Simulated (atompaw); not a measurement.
Pseudopotential generation for gallium (Ga): PAW (atompaw), PBE, scalar-relativistic.

Input for atompaw 4.2.0.5:

```
Ga 31
GGA-PBE scalarrelativistic loggrid 1500 logderivrange -3 5 201
4 4 3 0 0 0
4 1 0
0 0 0
c
c
c
v
c
c
v
c
2
2.70 1.95 2.15 2.20
y
-0.35
n
y
1.15
n
y
0.5
y
2.6
n
custom rrkj gramschmidtortho besselshape
3 0 ultrasoft
2.70
2.70
2.70
2.70
2.70
2.70
PWSCFOUT
UPFDX 0.0125d0 UPFXMIN -7.d0 UPFZMESH 31.d0
END
```

Command:

```bash
atompaw < Ga.input > Ga.log
```

Resulting log (summary file):

```
Completed calculations for Ga (AE)

 Exchange-correlation type: GGA, Perdew-Burke-Ernzerhof

 Radial integration grid is logarithmic
 r0 =   2.7104631E-04 h =   8.4024356E-03   n =      1500 rmax =   8.0000000E+01

 Scalar relativistic calculation

 AEatom converged in  34 iterations
   nz     =  31.00
   delta  =       1.890182897437E-17

 All Electron Orbital energies:
  n  l      occupancy      energy
  1  0      2.0000000E+00 -7.5250179E+02
  2  0      2.0000000E+00 -9.3386945E+01
  3  0      2.0000000E+00 -1.1495683E+01
  4  0      2.0000000E+00 -1.2003865E+00
  2  1      6.0000000E+00 -8.1371439E+01
  3  1      6.0000000E+00 -7.8749291E+00
  4  1      0.0000000E+00 -6.6648335E-01
  3  2      1.0000000E+01 -2.0155127E+00

 Total energy
   Total                    :    -3887.45758592362017

 ---
 Completed calculations for Ga (SC)

 Exchange-correlation type: GGA, Perdew-Burke-Ernzerhof

 Radial integration grid is logarithmic
 r0 =   2.7104631E-04 h =   8.4024356E-03   n =      1500 rmax =   8.0000000E+01

 Scalar relativistic calculation

 SCatom converged in   1 iterations
   nz     =  31.00
   delta  =       6.719287711849E-19

 Valence Electron Orbital energies:
  n  l      occupancy      energy
   4  0      2.0000000E+00 -1.2003865E+00
   4  1      0.0000000E+00 -6.6648335E-01

 Total energy
   Total                    :    -3887.45758592372522
   Valence                  :     -152.87766552360003

 PAW parameters:
       lmax =            2
         rc =    2.7067492125297599
        irc =         1097
   rc_shape =    1.9503611199597854
    rc_vloc =    2.1572992689292163
    rc_core =    2.2123770706527006
   Vloc: Non norm-conserving form with l= 3;e=   0.0000E+00
   Projector type: RRKJ pseudization + Gram-Schmidt ortho.
   Bessel compensation charge shape zeroed at   1.9504E+00

 Number of basis functions     6
 No.   n  nodes  l      Energy         Cp coeff         Occ
  1    4    3    0   -0.1200387E+01  0.1000000E+01  0.2000000E+01
  2  999    4    0   -0.3500000E+00  0.1174711E-01  0.0000000E+00
  3    4    2    1   -0.6664834E+00  0.1000000E+01  0.0000000E+00
  4  999    3    1    0.1150000E+01  0.4706411E-01  0.0000000E+00
  5  999    1    2    0.5000000E+00  0.1000000E+01  0.0000000E+00
  6  999    2    2    0.2600000E+01  0.1277424E+00  0.0000000E+00

 Eigenvalues of overlap operator (in the basis of projectors):
    1        1.69736651E-05
    2        1.61281434E-03
    3        7.70842423E-03
    4        5.53521902E-01
    5        2.17951644E+00
    6        2.46549111E+00

 Orbital leakage outside PAW augmentation regions
   orb  is_core?  %out_of_sphere
   1 0    T           0.00
   2 0    T           0.00
   3 0    T           0.00
   4 0    F          24.39
   2 1    T           0.00
   3 1    T           0.00
   4 1    F          49.37
   3 2    T           0.37

 Summary of PAW energies
   Total valence energy     :   -152.87766835060978
   Smooth energy            :      6.17186278692681
   One center               :   -159.04953113753660
   Smooth kinetic           :      1.42302126253431
   Vloc energy              :      0.26319431908380
   Smooth exch-corr         :     -2.63856745530929
   One-center xc            :   -147.93645064683548

  Detected negative values for pseudo core + nhat
    which may cause trouble
  Please try reducing rc_core and or adjusting compensation charge shape
```

The run took about 3.4 s on one core of a shared server CPU.
